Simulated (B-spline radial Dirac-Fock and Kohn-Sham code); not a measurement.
These are calculated numbers from an atomic code on a B-spline grid; the model is ΔSCF Dirac-Fock with Breit, self-energy and vacuum polarisation, finite nucleus, configuration average. Free neutral atoms.

Problem. Order these X-ray lines by photon energy, lowest first.
A. Am Lβ4
B. Ac Lγ4
C. Ra Lγ5
D. Pa Lα1
E. Zn Kβ3
F. Nb Kβ1

Solution. E (9566.5 eV), D (13287.3 eV), C (17268.5 eV), A (18063.8 eV), F (18619.7 eV), B (19676.5 eV).
